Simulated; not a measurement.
Series BeX2: binding per atom (eV) at several levels, gas phase, relaxed structures. Core potentials for I in the def2 sets, no spin–orbit coupling. Binding counts from free atoms in the multiplicity of their measured ground term, without zero-point energy. A dash marks a value that wasn't run or was left out as unsound. The structures are stationary points that may keep the symmetry of their start. Correlated methods freeze inner cores and use unrestricted references for open shells.

```tsv
species	state	geometry	HF/6-31G	PBE-D4/def2-SVP	PBE0-D4/def2-SVP	PBE0-D4/def2-TZVP	MP2/def2-TZVP	CCSD(T)/def2-TZVPP
BeBr2	singlet	PBE0-D4/def2-TZVP	2.14	2.90	2.86	2.86	2.85	2.63
BeCl2	singlet	r2SCAN-D4/def2-TZVP	2.41	3.30	3.24	3.26	3.24	3.01
BeF2	singlet	PBE-D4/def2-TZVP	3.11	4.48	4.27	4.31	4.50	4.17
BeI2	singlet	PBE-D4/def2-TZVP	–	2.40	2.37	2.38	2.38	2.15
BeH2	singlet	PBE-D4/def2-TZVP	1.78	2.14	2.15	2.13	2.01	2.06
Be(CN)2 (BeC2N2)	singlet	B3LYP-D4/def2-TZVP	2.81	5.43	5.16	5.12	5.17	4.84
Be(NH2)2 (BeN2H4)	singlet	r2SCAN-D4/def2-TZVP	2.24	3.60	3.50	3.49	3.36	3.36
Be(CCH)2 (C4H2Be)	singlet	r2SCAN-D4/def2-SVP	3.34	5.00	4.87	4.82	4.80	4.60
BeMe2 (C2H6Be)	singlet	r2SCAN-D4/def2-TZVP	–	3.74	3.72	3.70	3.56	3.58
Be(SMe)2 (C2H6BeS2)	singlet	PBE-D4/def2-SVP	–	3.73	3.68	3.67	3.53	3.52
Be(OMe)2 (C2H6BeO2)	singlet	r2SCAN-D4/def2-SVP	2.80	4.16	4.07	4.02	3.95	3.90
Be(vinyl)2 (C4H6Be)	singlet	PBE0-D4/def2-SVP	3.04	4.30	4.24	4.20	4.07	–
```

Time and hardware: 112 timed runs behind this (inputs of 3 to 11 atoms) took 0.05 s to 11 min of wall time each (median 1.6 s), on 2 to 4 threads of various Arm Neoverse and Intel Xeon processors. The hosts were shared, so the times are rough. The program was a development build.
